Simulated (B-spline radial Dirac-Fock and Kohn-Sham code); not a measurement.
Auger decay of the 3s hole in Ac²⁺

System: Ac²⁺, [Rn] 7s1.

Input of the calculation (task.json; shells as n, l, electrons):

```json
{"items": [{
  "Z": 89,
  "q": 2,
  "cfg": [[1, 0, 2], [2, 0, 2], [2, 1, 6], [3, 0, 2], [3, 1, 6], [3, 2, 10], [4, 0, 2], [4, 1, 6], [4, 2, 10], [4, 3, 14], [5, 0, 2], [5, 1, 6], [5, 2, 10], [6, 0, 2], [6, 1, 6], [7, 0, 1]],
  "A": 227,
  "rrms": 5.6697,
  "do": ["binding", "quiet", "decay"],
  "holes": ["K", "L1", "L2", "L3", "M1", "M2", "M3", "M4", "M5", "N1", "N2", "N3", "N4", "N5", "N6", "N7"]
}]}
```

Launch: `python xray_run.py task.json out`

The computed values come from a B-spline atomic structure program: one-electron (LDA, Dirac) transition rates at Dirac-Fock energies. Kinetic energies are configuration averages from the vacuum level; the two-hole energies are estimated from single-hole states.

| transition | kinetic energy (eV) | width (meV) | share (%) |
| --- | --- | --- | --- |
| M1-M2O1 | 18.53 | 296 | 1.5 |
| M1-M2O2 | 80.27 | 299 | 1.6 |
| M1-M3N3 | 90.37 | 959 | 5.0 |
| M1-M2O3 | 124.2 | 369 | 1.9 |
| M1-M2O5 | 224.6 | 259 | 1.4 |
| M1-M4N1 | 289.7 | 521 | 2.7 |
| M1-M3N4 | 337.7 | 247 | 1.3 |
| M1-M3N5 | 374.4 | 537 | 2.8 |
| M1-M5N1 | 440.4 | 716 | 3.7 |
| M1-M3N6 | 702.2 | 4080 | 21.3 |
| M1-M3N7 | 712.0 | 4970 | 26.0 |
| M1-M3O2 | 820.0 | 233 | 1.2 |
| M1-M5N4 | 1038.1 | 259 | 1.4 |
| M1-M5N5 | 1075.8 | 353 | 1.8 |
| M1-M5N6 | 1403.3 | 233 | 1.2 |
| M1-M5N7 | 1413.9 | 354 | 1.8 |

Coster-Kronig rates are the weakest part of this model and often come out 1.5 to 2.5 times too large. The listed channels hold 77 % of the non-radiative rate. Summed by principal shells, of 19.1 eV in all: MMN 76.1 %, MMO 14.0 %, MNN 6.3 %, MMP 1.8 %, MNO 1.5 %.
